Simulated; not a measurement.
Results of a calculation; reference values are marked as such.
Task: The table gives one normalised radial function P(r) = r R(r) of Pu3+ in [Rn] 5f5 (r in bohr). Level of theory: non-relativistic Kohn-Sham, PBEsol, spin-polarised, spherical densities, point nucleus; open shells are filled with parallel spins first (spin-orbit coupling, left out, can overturn this in heavy ions); relativity is left out, which matters for an element this heavy (a radial shooting solver on a logarithmic mesh with Libxc functionals).

r	P
0.002326	0.0041
0.003128	0.0071
0.004205	0.0122
0.005653	0.0206
0.00754	0.0334
0.01014	0.0531
0.01363	0.0806
0.01832	0.1144
0.02464	0.1469
0.03312	0.1609
0.04418	0.1315
0.0594	0.0357
0.07986	-0.1107
0.1074	-0.2192
0.1444	-0.1593
0.1941	0.0920
0.2589	0.3053
0.348	0.1851
0.4679	-0.2388
0.6291	-0.4647
0.8458	-0.1180
1.128	0.5021
1.517	0.8740
2.039	0.7647
2.741	0.4070
3.686	0.1299
4.955	0.0221

Which n and l does it have? It may be an empty orbital.

Result: n = 6, l = 1: the number of nodes gives n - l - 1 = 4, the rise at small r (about r^(l+1)) gives l, and the extent must fit the shell. The curve is that of 6p down; the table hardly tells the two spins apart. 6p down: eigenvalue -44.328 eV, 4 radial nodes at r = 0.0642, 0.177, 0.400, 0.895 bohr, <r> = 1.81 bohr, 90 % of the charge inside 2.59 bohr.

Time and hardware: the run behind this needed 0.27 s (wall time) on one thread (processor not recorded).
